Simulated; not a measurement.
Input:

Input:
```yaml
crystal:
  periodic: [false, false, false]
  atoms:
    - {symbol: C, position_ang: [-0.70739095, 1.40696469, -0.75268804]}
    - {symbol: Si, position_ang: [1.05556192, 1.43158572, -0.49864700]}
    - {symbol: C, position_ang: [1.76747712, -0.32945434, -0.28639303]}
    - {symbol: Si, position_ang: [0.71023101, -1.37926594, 0.83735708]}
    - {symbol: C, position_ang: [-1.03533119, -1.48594922, 0.18595908]}
    - {symbol: Si, position_ang: [-1.83150066, 0.24032585, -0.01209568]}
    - {symbol: H, position_ang: [-1.15015388, 2.30109546, -1.19075523]}
    - {symbol: H, position_ang: [1.81776143, 2.08496070, -1.62650309]}
    - {symbol: H, position_ang: [1.65525996, 2.15203299, 0.69882349]}
    - {symbol: H, position_ang: [1.79696846, -0.80931939, -1.27019447]}
    - {symbol: H, position_ang: [2.79380735, -0.27697961, 0.09038840]}
    - {symbol: H, position_ang: [1.30415977, -2.75111507, 1.00276753]}
    - {symbol: H, position_ang: [0.70627258, -0.80652486, 2.21615351]}
    - {symbol: H, position_ang: [-1.65164609, -2.11126279, 0.83957246]}
    - {symbol: H, position_ang: [-1.00131418, -1.96394689, -0.79860506]}
    - {symbol: H, position_ang: [-2.39170326, 0.48217487, 1.38085073]}
    - {symbol: H, position_ang: [-3.10803381, 0.05247888, -0.79636791]}
basis:
  gaussian:
    orbitals: def2-TZVPD
hamiltonian:
  xc: {name: r2SCANh}
total_charge: -1
output: {forces: true}
```

Problem. Which total energy does the run end on?

Solution. -989.37519 Eh (r2SCANh/def2-TZVPD). The basis has 339 functions. The run takes very roughly 60 core-seconds.
